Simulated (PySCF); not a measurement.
Someone meant to run B3LYP/6-31G, TDA run with PySCF on C$_{2}$H$_{4}$NO, doublet, at a GFN2-xTB geometry.

Here is a job for PySCF.
```python
from pyscf import gto, scf, dft, tdscf

mol = gto.M(
    atom='''
O     0.26454729    1.29773969    0.28038356
C    -0.00493724    0.12821280    0.02873673
N     0.98714613   -0.78717018   -0.20832170
C    -1.33891368   -0.38189073   -0.04047884
H     0.79601498   -1.74930651   -0.41636310
H    -1.54281494   -1.41283947   -0.26342944
H    -2.15856718    0.28838609    0.13621077
H     1.94207144   -0.47589881   -0.17078220
''',
    basis='sto-3g',
    spin=1,
    verbose=4,
)

mf = dft.UKS(mol)
mf.xc = 'b3lyp'
mf.kernel()
td = mf.TDA()
td.nstates = 5
td.kernel()
td.analyze()
```

What the program printed (banner, timings and long lists left out):

```
PySCF version 2.14.0

[INPUT] verbose = 4
[INPUT] num. atoms = 8
[INPUT] num. electrons = 31
[INPUT] charge = 0
[INPUT] spin (= nelec alpha-beta = 2S) = 1
[INPUT] symmetry False subgroup None
[INPUT] Mole.unit = angstrom
[INPUT] Symbol           X                Y                Z      unit          X                Y                Z       unit  Magmom
[...]
nuclear repulsion = 114.767954737791
number of shells = 16
number of NR pGTOs = 72
number of NR cGTOs = 24
basis = sto-3g
ecp = {}

******** <class 'pyscf.dft.uks.UKS'> ********
method = UKS
initial guess = minao
damping factor = 0
level_shift factor = 0
DIIS = <class 'pyscf.scf.diis.CDIIS'>
diis_start_cycle = 1
diis_space = 8
diis_damp = 0
SCF conv_tol = 1e-09
SCF conv_tol_grad = None
SCF max_cycles = 50
direct_scf = True
direct_scf_tol = 1e-13
number electrons alpha = 16  beta = 15
XC library pyscf.dft.libxc version 7.1.2
    S. Lehtola, C. Steigemann, M. J. T. Oliveira, and M. A. L. Marques,  SoftwareX 7, 1–5 (2018)
XC functionals = b3lyp
    P. J. Stephens, F. J. Devlin, C. F. Chabalowski, and M. J. Frisch,  J. Phys. Chem. 98, 11623 (1994)
radial grids:
    Treutler-Ahlrichs [JCP 102, 346 (1995); DOI:10.1063/1.469408] (M4) radial grids

becke partition: Becke, JCP 88, 2547 (1988); DOI:10.1063/1.454033
pruning grids: <function nwchem_prune>
grids dens level: 3
symmetrized grids: False
atomic radii adjust function: <function treutler_atomic_radii_adjust>
small_rho_cutoff = 0
Set gradient conv threshold to 3.16228e-05
tot grids = 95456
init E= -206.440031345789

cycle= 1 E= -205.570417607109  delta_E= 0.87  |g|= 0.485  |ddm|= 2.69
cycle= 2 E= -204.040067339301  delta_E= 1.53  |g|=  1.6  |ddm|= 2.55
cycle= 3 E= -205.748842238969  delta_E= -1.71  |g|= 0.143  |ddm|= 2.15
cycle= 4 E= -205.761084356067  delta_E= -0.0122  |g|= 0.0666  |ddm|= 0.291
cycle= 5 E= -205.764262369832  delta_E= -0.00318  |g|= 0.0173  |ddm|= 0.0961
cycle= 6 E= -205.764529187417  delta_E= -0.000267  |g|= 0.0151  |ddm|= 0.0438
cycle= 7 E= -205.764791576343  delta_E= -0.000262  |g|= 0.00341  |ddm|= 0.0396
cycle= 8 E= -205.764827525311  delta_E= -3.59e-05  |g|= 0.00151  |ddm|= 0.0195
cycle= 9 E= -205.764832537337  delta_E= -5.01e-06  |g|= 0.000783  |ddm|= 0.00829
cycle= 10 E= -205.764833185586  delta_E= -6.48e-07  |g|= 7.63e-05  |ddm|= 0.00268
cycle= 11 E= -205.764833192523  delta_E= -6.94e-09  |g|= 1.39e-05  |ddm|= 0.000223
cycle= 12 E= -205.764833192941  delta_E= -4.18e-10  |g|= 2.39e-06  |ddm|= 7.94e-05
[...]
converged SCF energy = -205.764833192937  <S^2> = 0.77199956  2S+1 = 2.0218799

******** <class 'pyscf.tdscf.uks.TDA'> for <class 'pyscf.dft.uks.UKS'> ********
nstates = 5
deg_eia_thresh = 1.000e-03
wfnsym = None
conv_tol = 1e-05
eigh lindep = 1e-12
eigh level_shift = 0
eigh max_cycle = 100

Excitation energies (eV)
[1.45308859 3.07688401 6.02684491 6.13738286 6.87844283]

** Excitation energies and oscillator strengths **
Excited State   1:      1.45309 eV    853.25 nm  f=0.0002
      15b ->   16b      0.98811
      15b ->   17b      0.13395
Excited State   2:      3.07688 eV    402.95 nm  f=0.0136
      14a ->   17a      0.23626
      15a ->   17a      0.16461
      14b ->   16b     -0.95274
Excited State   3:      6.02684 eV    205.72 nm  f=0.0002
      16a ->   17a     -0.79414
      13b ->   16b     -0.51429
      15b ->   17b      0.29332
Excited State   4:      6.13738 eV    202.01 nm  f=0.0019
      16a ->   17a     -0.51767
      13b ->   16b      0.83749
Excited State   5:      6.87844 eV    180.25 nm  f=0.0019
      12a ->   17a     -0.13017
      14a ->   17a      0.47102
      15a ->   17a      0.38473
      12b ->   16b      0.56201
      14b ->   16b      0.19432
      14b ->   17b     -0.50170

** Transition electric dipole moments (AU) **
state          X           Y           Z        Dip. S.      Osc.
  1         0.0026     -0.0172      0.0772      0.0063      0.0002
  2        -0.0882     -0.4055     -0.0874      0.1799      0.0136
  3         0.0013     -0.0087      0.0391      0.0016      0.0002
  4        -0.0036      0.0244     -0.1094      0.0126      0.0019
  5        -0.0100      0.1033      0.0234      0.0113      0.0019

** Transition velocity dipole moments (imaginary part, AU) **
state          X           Y           Z        Dip. S.      Osc.
  1         0.0005     -0.0035      0.0158      0.0003      0.0033
  2         0.0094      0.0858      0.0188      0.0078      0.0460
  3         0.0011     -0.0073      0.0326      0.0011      0.0034
  4        -0.0023      0.0157     -0.0704      0.0052      0.0154
  5        -0.0099     -0.0231     -0.0048      0.0007      0.0017

** Transition magnetic dipole moments (imaginary part, AU) **
state          X           Y           Z
  1        -0.1914     -0.3891     -0.0803
  2        -0.0015      0.0099     -0.0444
  3        -0.2150      0.3049      0.0751
  4         0.5454      0.2259      0.0322
  5         0.0005     -0.0031      0.0142
```

Why isn't this the intended calculation, and what should change?

A minimal basis was used for excited states. The run ends without an error and gives excitation energies of 1.45, 3.08, 6.03, 6.14, 6.88 eV, where the correct input gives 2.05, 2.95, 6.07, 6.35, 6.50 eV. Mend: 6-31G.
```diff
 ''',
-    basis='sto-3g',
+    basis='6-31g',
     spin=1,
```
